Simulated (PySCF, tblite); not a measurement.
Problem. What does the GFN2-xTB structure of `Fc1ccccc1N1CCC=N1` look like in three dimensions?

Solution. 
```
atom  x, y, z in Å
F1    -0.875   -1.368    1.723
C2    -1.382   -0.573    0.740
C3    -2.755   -0.478    0.647
C4    -3.329    0.314   -0.330
C5    -2.508    1.005   -1.208
C6    -1.137    0.907   -1.113
C7    -0.528    0.113   -0.131
N8     0.839    0.043   -0.069
C9     1.637   -0.734    0.888
C10    3.078   -0.417    0.468
C11    2.837    0.514   -0.693
N12    1.607    0.725   -0.935
H13   -3.357   -1.033    1.350
H14   -4.402    0.389   -0.404
H15   -2.942    1.627   -1.976
H16   -0.493    1.442   -1.792
H17    1.398   -1.796    0.798
H18    1.416   -0.410    1.908
H19    3.649    0.076    1.256
H20    3.633   -1.303    0.155
H21    3.607    0.974   -1.281
```

Any rigid rotation of these coordinates is as good. Atoms count from 1 in this order. The 8 C–C bonds span 1.378 Å (C5–C6, aromatic) to 1.534 Å (C9–C10, drawn single), a spread of 0.156 Å. The 5-membered ring N8–C9–C10–C11–N12 has internal angles of 100.8° to 113.8°; it is planar, 0.00 Å rms from its mean plane, widest ring torsion 0°. The 3 C–N bonds span 1.271 Å (C11=N12, drawn double) to 1.468 Å (N8–C9, drawn single), a spread of 0.197 Å. Of the pairs four or more bonds apart, F1···C9 is among the closest relative to their van der Waals radii: 2.72 Å, 86 % of the sum of Bondi's values.

Bonds between heavy atoms (Å): F1–C2 1.363, C2–C3 1.380, C3–C4 1.383, C4–C5 1.386, C5–C6 1.378, C6–C7 1.402, C7–N8 1.370, N8–C9 1.468, C9–C10 1.534, C10–C11 1.508, C11=N12 1.271, C2–C7 1.399, N8–N12 1.343.

Structure optimised with GFN2-xTB, isolated species.

Point group: Cs (tolerance 0.08 Å). Its GFN2-xTB frequencies are all real (lowest 48 cm⁻¹). One conformer, not necessarily the lowest (C6–C7–N8–C9 180°).

These are computed values.

Run time: one of the runs behind this, the PBE0/pcSseg-1 NMR shielding run (21 atoms in its input), took 1.7 min (wall time) on one thread (processor not recorded).
